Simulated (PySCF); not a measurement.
Intended: C6H5O, doublet, at a GFN2-xTB geometry, TPSS/STO-3G in PySCF.

Here is a job for PySCF.
```python
from pyscf import gto, scf, dft

mol = gto.M(
    atom='''
O 
C  1 1.236862
C  2 1.452551 1 122.070812
C  3 1.366046 2 121.304743 1 -180.000000
C  4 1.397962 3 120.606093 2 0.000000
C  5 1.397962 4 120.319952 3 -0.000000
C  6 1.366046 5 120.606093 4 0.000000
H  3 1.079626 4 121.675934 5 180.000000
H  4 1.080875 3 120.155872 8 -0.000000
H  5 1.079578 4 119.840025 9 -0.000000
H  6 1.080875 7 120.155872 2 180.000000
H  7 1.079626 6 121.675935 11 0.000000
''',
    basis='sto-3g',
    charge=0,
    spin=3,
    verbose=4,
)

mf = dft.UKS(mol)
mf.xc = 'tpss'
mf.kernel()
```

The log (banner, timings and long lists left out):

```
PySCF version 2.14.0

[INPUT] verbose = 4
[INPUT] num. atoms = 12
[INPUT] num. electrons = 49
[INPUT] charge = 0
[INPUT] spin (= nelec alpha-beta = 2S) = 3
[INPUT] symmetry False subgroup None
[INPUT] Mole.unit = angstrom
[INPUT] Symbol           X                Y                Z      unit          X                Y                Z       unit  Magmom
[...]
nuclear repulsion = 261.629536411505
number of shells = 26
number of NR pGTOs = 120
number of NR cGTOs = 40
basis = sto-3g
ecp = {}

******** <class 'pyscf.dft.uks.UKS'> ********
method = UKS
initial guess = minao
damping factor = 0
level_shift factor = 0
DIIS = <class 'pyscf.scf.diis.CDIIS'>
diis_start_cycle = 1
diis_space = 8
diis_damp = 0
SCF conv_tol = 1e-09
SCF conv_tol_grad = None
SCF max_cycles = 50
direct_scf = True
direct_scf_tol = 1e-13
number electrons alpha = 26  beta = 23
XC library pyscf.dft.libxc version 7.1.2
    S. Lehtola, C. Steigemann, M. J. T. Oliveira, and M. A. L. Marques,  SoftwareX 7, 1–5 (2018)
XC functionals = tpss
    J. Tao, J. P. Perdew, V. N. Staroverov, and G. E. Scuseria,  Phys. Rev. Lett. 91, 146401 (2003)
    J. P. Perdew, J. Tao, V. N. Staroverov, and G. E. Scuseria,  J. Chem. Phys. 120, 6898 (2004)
    J. Tao, J. P. Perdew, V. N. Staroverov, and G. E. Scuseria,  Phys. Rev. Lett. 91, 146401 (2003)
    J. P. Perdew, J. Tao, V. N. Staroverov, and G. E. Scuseria,  J. Chem. Phys. 120, 6898 (2004)
radial grids:
    Treutler-Ahlrichs [JCP 102, 346 (1995); DOI:10.1063/1.469408] (M4) radial grids

becke partition: Becke, JCP 88, 2547 (1988); DOI:10.1063/1.454033
pruning grids: <function nwchem_prune>
grids dens level: 3
symmetrized grids: False
atomic radii adjust function: <function treutler_atomic_radii_adjust>
small_rho_cutoff = 0
Set gradient conv threshold to 3.16228e-05
tot grids = 147832
init E= -304.210197327798

cycle= 1 E= -302.79555653315  delta_E= 1.41  |g|= 0.318  |ddm|= 3.72

cycle= 2 E= -302.401585277515  delta_E= 0.394  |g|= 0.702  |ddm|= 2.49

cycle= 3 E= -302.562216406174  delta_E= -0.161  |g|= 0.625  |ddm|= 2.43

cycle= 4 E= -302.817296607407  delta_E= -0.255  |g|= 0.232  |ddm|= 0.543

cycle= 5 E= -302.610550615458  delta_E= 0.207  |g|= 0.448  |ddm|= 2.34

cycle= 6 E= -302.856611859859  delta_E= -0.246  |g|= 0.178  |ddm|= 1.37

cycle= 7 E= -302.866107017611  delta_E= -0.0095  |g|= 0.125  |ddm|= 0.163

cycle= 8 E= -302.87369525276  delta_E= -0.00759  |g|= 0.0778  |ddm|= 0.114

cycle= 9 E= -302.87481287607  delta_E= -0.00112  |g|= 0.0682  |ddm|= 0.0594

cycle= 10 E= -302.876363711432  delta_E= -0.00155  |g|= 0.0504  |ddm|= 0.0394

cycle= 11 E= -302.877431116582  delta_E= -0.00107  |g|= 0.0376  |ddm|= 0.0317

cycle= 12 E= -302.87829082085  delta_E= -0.00086  |g|= 0.019  |ddm|= 0.0802

cycle= 13 E= -302.87850908237  delta_E= -0.000218  |g|= 0.00936  |ddm|= 0.0839

cycle= 14 E= -302.878588827137  delta_E= -7.97e-05  |g|= 0.000708  |ddm|= 0.0309

cycle= 15 E= -302.878588923261  delta_E= -9.61e-08  |g|= 0.000713  |ddm|= 0.00364

cycle= 16 E= -302.878589365347  delta_E= -4.42e-07  |g|= 0.000144  |ddm|= 0.00186

cycle= 17 E= -302.878589388809  delta_E= -2.35e-08  |g|= 0.000107  |ddm|= 0.000426

cycle= 18 E= -302.878589401377  delta_E= -1.26e-08  |g|= 3.63e-05  |ddm|= 0.00033

cycle= 19 E= -302.878589403122  delta_E= -1.75e-09  |g|= 1.98e-05  |ddm|= 0.000104

cycle= 20 E= -302.878589403731  delta_E= -6.09e-10  |g|= 1.26e-05  |ddm|= 7.57e-05

Extra cycle  E= -302.878589403457  delta_E= 2.74e-10  |g|= 2.67e-05  |ddm|= 0.000116
converged SCF energy = -302.878589403457  <S^2> = 3.7626243  2S+1 = 4.0063072
```

Task: What went wrong, and how is it mended?

Result: The spin was typed as 3, another state of the same parity. The run ends without an error, but with the wrong result: -302.87859 Eh against -303.04252 Eh for the correct input (102.9 kcal/mol). Signs: electrons (alpha, beta) 26, 23 in place of 25, 24; <S^2> 3.76 in place of 0.78. Mend: spin=1.
```diff
     charge=0,
-    spin=3,
+    spin=1,
 )
```
